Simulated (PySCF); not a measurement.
C3H4ClFSi, SMILES C(Cl)(=C=CF)[SiH3]. Heavy atoms are numbered as in [F:1][CH:2]=[C:3]=[C:4]([SiH3:5])[Cl:6]. Hydrogens are named by the atom that carries them.

The structure is a stationary point at B3LYP-D3(BJ)/def2-SVP. This is a generated structure with no PubChem entry under its InChIKey; it may be hypothetical.

Calculation: PySCF with PBE/def2-TZVP.

ESP charges are fitted to the potential on shells at 1.4 to 2.0 van der Waals radii. Atomic charges (e), one atom of each kind:

```json
[
 {"atom": "F1", "Löwdin": "0.20", "meta-Löwdin": "-0.23", "ESP fit": "-0.07", "IAO": "-0.24"},
 {"atom": "C2 (CH)", "Löwdin": "-0.28", "meta-Löwdin": "0.13", "ESP fit": "-0.11", "IAO": "0.11"},
 {"atom": "C3", "Löwdin": "-0.11", "meta-Löwdin": "-0.06", "ESP fit": "0.06", "IAO": "-0.06"},
 {"atom": "C4", "Löwdin": "-0.53", "meta-Löwdin": "-0.20", "ESP fit": "-0.12", "IAO": "-0.27"},
 {"atom": "Si5 (SiH3)", "Löwdin": "0.27", "meta-Löwdin": "0.45", "ESP fit": "0.20", "IAO": "0.59"},
 {"atom": "Cl6", "Löwdin": "0.37", "meta-Löwdin": "-0.04", "ESP fit": "-0.05", "IAO": "-0.02"},
 {"atom": "H on C2", "Löwdin": "0.14", "meta-Löwdin": "0.14", "ESP fit": "0.17", "IAO": "0.17"},
 {"atom": "H on Si5", "Löwdin": "-0.02", "meta-Löwdin": "-0.07", "ESP fit": "-0.02", "IAO": "-0.09"}
]
```

Computed Mayer and Wiberg (Löwdin basis) orders of the bonds:
```csv
bond,Mayer,Wiberg
F1–C2,1.15,1.77
C2–C3,1.78,2.02
C3–C4,1.77,2.04
C4–Si5,0.93,1.10
C4–Cl6,1.05,1.59
```
